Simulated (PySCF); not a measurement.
All of these have the formula C4H7NO2Si. Method used: TDDFT CAM-B3LYP/def2-SVPD, vertical, gas phase, core orbitals frozen in the response (PySCF). Geometries: GFN2-xTB; one conformer of each isolated species. Triplets are in the Tamm–Dancoff approximation.

A. `O=CN[Si@@H]1C=CCO1`
B. `C1(/C=N/[H])O[Si@H](C=1)OC`
C. `O1[Si@H](OC)N=CC1=C`
D. `O=C(O)C#CCN[SiH3]`

Lowest singlet levels (six at most, fewer where fewer were computed) with oscillator strengths:

1. 290 nm (f 0.002); 232 nm (f 0.354); 180 nm (f 0.023); 175 nm (f 0.045); 172 nm (f 0.002); 170 nm (f 0.002); T1 3.29 eV
2. 250 nm (f 0.000); 217 nm (f 0.049); 211 nm (f 0.058); 206 nm (f 0.002); 197 nm (f 0.030); 184 nm (f 0.002); T1 4.52 eV
3. 218 nm (f 0.001); 183 nm (f 0.026); 180 nm (f 0.260); 172 nm (f 0.051); 170 nm (f 0.013); 165 nm (f 0.028); T1 4.42 eV
4. 282 nm (f 0.058); 280 nm (f 0.076); 216 nm (f 0.014); 210 nm (f 0.001); 183 nm (f 0.005); 181 nm (f 0.002); T1 2.69 eV

**Question.** Match each spectrum to its molecule.

**Answer.** 1 = C, 2 = D, 3 = A, 4 = B.
- A: S1 at 5.70 eV, HOMO→LUMO+2 (31%), HOMO-1→LUMO+2 (25%), HOMO-2→LUMO+2 (24%); Löwdin shares by element: HOMO carbon 34% or more, oxygen 27% (atoms not listed hold the other 40%); LUMO carbon 56% or more, silicon 11%, hydrogen 4% or more (atoms not listed hold the other 29%); HOMO -9.06 and LUMO 0.70 eV.
- B: S1 at 4.39 eV, HOMO-1→LUMO (51%), HOMO→LUMO (44%); Löwdin shares by element: HOMO carbon 55% or more, oxygen 26% or more, nitrogen 7%; LUMO carbon 55% or more, nitrogen 25% (atoms not listed hold the other 19%); HOMO -8.03 and LUMO -0.64 eV.
- C: S1 at 4.28 eV, HOMO-1→LUMO (94%); Löwdin shares by element: HOMO carbon 59% or more, oxygen 18% or more, nitrogen 7% (atoms not listed hold the other 16%); LUMO carbon 56% or more, nitrogen 26% (atoms not listed hold the other 18%); HOMO -8.49 and LUMO -0.46 eV.
- D: S1 at 4.97 eV, HOMO-1→LUMO (88%); Löwdin shares by element: HOMO nitrogen 55%, silicon 11%, carbon 9% or more, hydrogen 7% or more (atoms not listed hold the other 19%); LUMO carbon 59% or more, oxygen 20% or more (atoms not listed hold the other 21%); HOMO -8.66 and LUMO -0.23 eV.
B and C have S1 within 0.12 eV of each other; their strongest listed levels stand at 4.42 eV (f 0.076) and 5.34 eV (f 0.354).

Cost: 4 timed runs behind this (TDDFT CAM-B3LYP/def2-SVPD; inputs of 15 atoms) took 47 s to 1.8 min of wall time each, on one thread of Arm Neoverse N1 or Arm Neoverse V1. The hosts were shared with other jobs, which can slow a run.
